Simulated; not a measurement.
Gas-phase electronic energies from the program, PBE0-D4/def2-TZVP geometries. CCSD(T)/CBS is the MP2 limit (def2-TZVPP, def2-QZVPP) plus CCSD(T) − MP2 in def2-TZVPP, frozen cores. DFT in def2-TZVPP. B3LYP here is the variant with VWN-RPA as its local correlation; programs differ in this. Elements past krypton have def2 core potentials. For Te outer-core shells are correlated without core-valence functions, which leaves a few kJ/mol of doubt a bond. Each species was taken in one conformer, which may not be the lowest.

`OB(O)O[SiH3]` + `C[SiH2][Te][SiH3]` → `C[SiH2][Te]B(O)O` + disiloxane  (redistribution)

| level | ΔE (kJ/mol) | difference from CCSD(T)/CBS |
| --- | --- | --- |
| PBE-D4 | 56.5 | 8.1 |
| PBE0-D4 | 58.4 | 10.0 |
| B3LYP-D4 | 50.4 | 2.0 |
| ωB97M-V | 51.1 | 2.7 |
| B2PLYP | 46.7 | -1.7 |
| PBE | 55.6 | 7.2 |
| r2SCAN | 52.7 | 4.3 |
| PBE0 | 57.5 | 9.1 |
| B3LYP | 49.2 | 0.8 |
| HF/def2-TZVPP | 50.6 | 2.2 |
| CCSD/def2-TZVPP | 48.1 | -0.3 |
| CCSD(T)/def2-TZVPP | 47.4 | -1.0 |
| MP2/def2-QZVPP | 43.7 | -4.7 |
| SCS-MP2/def2-QZVPP | 42.0 | -6.4 |
| HF/CBS(def2) | 48.8 | 0.4 |
| CCSD/CBS(def2) | 49.1 | 0.7 |
| CCSD(T)/CBS | 48.4 | 0 |

Largest T1 diagnostic among the species: 0.012.

In def2-TZVPP, CCSD(T) changes the Hartree–Fock value by −3.3 kJ/mol (the triples alone add −0.7 kJ/mol) and MP2 changes it by −7.0 kJ/mol.

CCSD(T)/CBS has its own doubt, a few kJ/mol and more with outer-core shells, so smaller differences from it don't rank the levels.

Wall times of runs on species here (9 to 13 atoms): PBE-D4/def2-TZVPP single point (4 runs), 1.1 to 2.8 s each on 2 to 4 threads, plus one NVIDIA H100 GPU for one of the runs; PBE0-D4/def2-TZVP vibrational analysis (3 runs), 40 s to 2.9 min each on 4 threads. They ran on various AMD EPYC and Arm Neoverse processors (where recorded). Some hosts and some GPUs were shared, and the program was a development build.
